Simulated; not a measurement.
Reaction (ligand exchange at a B–C bond): `FB(F)[CH2][SbH2]` + `O[SiH3]` → `FB(F)O[SiH3]` + `[CH3][SbH2]`

Gas-phase electronic energies from the program, PBE0-D4/def2-TZVP geometries. CCSD(T)/CBS adds triple-zeta CCSD(T) − MP2 to the extrapolated MP2 energy (def2 sets, frozen cores). Functionals use def2-TZVPP. HSE06 is defined as in plane-wave codes. def2 core potentials past Kr. For Sb outer-core shells are correlated without core-valence functions, which leaves a few kJ/mol of doubt a bond. One conformer a species, not always the lowest.

Is it downhill or uphill in electronic energy at CCSD(T)/CBS, and by how much? (An estimate is asked.)

Computed: Downhill: ΔE = -102.2 kJ/mol.

What do these levels give: PBE0-D4, HSE06-D4, PBE, LC-ωPBE, MP2/def2-TZVPP, MP2/def2-QZVPP? (Estimate.)

The program gave: PBE0-D4 -99.3, HSE06-D4 -99.2, PBE -95.2, LC-ωPBE -103.0, MP2/def2-TZVPP -101.7, MP2/def2-QZVPP -101.0 kJ/mol.

Largest T1 diagnostic among the species: 0.013.

From BLYP to BHLYP (50 % exact exchange), in def2-TZVPP and without D4, ΔE moves by −10.2 kJ/mol. In def2-TZVPP, CCSD(T) changes the Hartree–Fock value by +22.8 kJ/mol (the triples alone add +3.3 kJ/mol) and MP2 changes it by +25.1 kJ/mol. Leaving LDA and LC-ωPBE aside and taking each functional with its dispersion term where it has one, the values, not all of them listed here, spread over 19.5 kJ/mol, from BHLYP-D4 to revPBE-D4.

Wall-clock times of runs on species here (6 to 9 atoms): revPBE-D4/def2-TZVPP single point (4 runs), 0.8 to 1.6 s each; PBE0-D4/def2-TZVPP single point (4 runs), 1 to 3.1 s each; MP2/def2-QZVPP single point (4 runs), 4.3 to 18 s each; PBE0-D4/def2-TZVP vibrational analysis (4 runs), 22 s to 2 min each. They ran on 2 to 4 threads (processor not recorded). The program was a development build.
